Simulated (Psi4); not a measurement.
Psi4 was given this input:
```
memory 2 GB

molecule {
0 1
  C    -0.00129317   -0.00275161    0.32081465
  C     0.00476049   -0.75084329   -0.93743343
  C     0.00274446    0.76681235   -0.92442470
  C    -0.00656195   -0.01396254    1.62791476
  H    -0.89706014   -1.26329903   -1.24208508
  H     0.91033734   -1.26096073   -1.23477960
  H     0.90695617    1.28435584   -1.21296218
  H    -0.90044131    1.28201754   -1.22026766
  H    -0.00762667   -0.93636207    2.18656861
  H    -0.01006437    0.89871900    2.20229818
}

set basis 6-31g**

energy('mn15')
print_variables()
```

### Question
What does this run give for the nuclear repulsion energy, dipole moment, total energy?

### Answer

```
Property                        Result
------------------------  ------------
nuclear repulsion energy   110.0010 Eh
dipole moment                   0.40 D
total energy              -155.7643 Eh
```

### Question
Roughly what does it cost on one core?

### Answer
around 10 core-seconds (rough).
